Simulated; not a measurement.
Consider the ligand exchange at the Si–C bond: `[F][Zn][CH2][SiH3]` + `[CH3][AlH][SH]` → `[CH3][AlH][S][SiH3]` + `[CH3][Zn][F]`.

Isolated molecules relaxed with PBE0-D4/def2-TZVP; ΔE leaves out vibrations. CBS: MP2 limit from def2 TZ/QZ plus the TZ coupled-cluster correction, frozen cores. This one scheme is used for every species. Functionals use def2-TZVPP. B3LYP here is the variant with VWN-RPA as its local correlation; programs differ in this. Scalar relativity is left out up to krypton. Each species was taken in one conformer, which may not be the lowest.

**Question.** Is it downhill or uphill in electronic energy at CCSD(T)/CBS, and by how much? (Best estimate.)

**Answer.** The calculation gave: Downhill: ΔE = -0.58 eV.

**Question.** What do these levels give: r2SCAN-D4, PBE0-D4, B3LYP-D4, ωB97M-V, PBE, B3LYP, HF/def2-TZVPP, SCS-MP2/def2-TZVPP, HF/def2-QZVPP, MP2/def2-QZVPP, SCS-MP2/def2-QZVPP, MP2/CBS(def2)? (Best estimate.)

**Answer.** Computed: r2SCAN-D4 -0.60, PBE0-D4 -0.61, B3LYP-D4 -0.60, ωB97M-V -0.58, PBE -0.57, B3LYP -0.55, HF/def2-TZVPP -0.54, SCS-MP2/def2-TZVPP -0.57, HF/def2-QZVPP -0.54, MP2/def2-QZVPP -0.61, SCS-MP2/def2-QZVPP -0.59, MP2/CBS(def2) -0.63 eV.

Largest T1 diagnostic among the species: 0.016.

The D4 term adds −0.05 eV with B3LYP and −0.03 eV with PBE0; it sums over pairs of atoms, weighted by their polarisabilities, and B3LYP, whose exchange is more repulsive, gets the larger term.

Wall times of runs on species here (6 to 11 atoms): PBE0-D4/def2-TZVPP single point (4 runs), 0.75 to 4.4 s each; B3LYP-D4/def2-TZVPP single point (4 runs), 1.1 to 6.5 s each; PBE0-D4/def2-TZVP relaxation (4 runs), 5.5 to 45 s each; PBE0-D4/def2-TZVP vibrational analysis (2 runs), 15 s to 2.4 min each. They ran on 2 to 4 threads of various Arm Neoverse and Intel Xeon processors (where recorded). Some hosts were shared, and the program was a development build.
